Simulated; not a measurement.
Lu51+, 20 electrons, occupied as [Ne] 3p6 3d2 4d2 (not the ground configuration). All-electron calculation, scalar-relativistic Kohn-Sham, HCTH/407, spin-polarised, spherical densities, finite nucleus; open shells are filled with parallel spins first (spin-orbit coupling, left out, can overturn this in heavy ions); Fermi nuclear charge, rms radius 5.37 fm. Program: a radial shooting solver on a logarithmic mesh with Libxc functionals.

Normalised radial functions P(r) = r R(r), r in bohr:

```
   r/bohr * 2p down, o 3p up, + 4d down (the largest magnitude, 3.56, reaches the edge; | marks zero, & curves that meet)
 0.002031                             &
 0.002888                             &*
 0.004107                             +&
 0.005886                             +o*
  0.00837                             + o *
   0.0119                             +   o  *
  0.01692                             +     o    *
  0.02406                             |+       o       *
  0.03421                             | +        o           *
  0.04865                             |   +      o               *
  0.06917                             |     o+                  *
  0.09836                         o   |         +         *
   0.1399             o               |       + *
   0.2005          o                  +  *
    0.285                  &          *
   0.4053               +          o  *
   0.5763                       +     &
   0.8195                            +&
    1.165                             &
```

2p down: eigenvalue -12924.8 eV, 0 radial nodes, <r> = 0.0721 bohr, 90 % of the charge inside 0.117 bohr. 3p up: eigenvalue -5045.6 eV, 1 radial node at r = 0.0873 bohr, <r> = 0.196 bohr, 90 % of the charge inside 0.290 bohr. 4d down (empty): eigenvalue -2469.7 eV, 1 radial node at r = 0.200 bohr, <r> = 0.363 bohr, 90 % of the charge inside 0.524 bohr.

The run behind this needed 0.15 s (wall time) on one thread (processor not recorded).
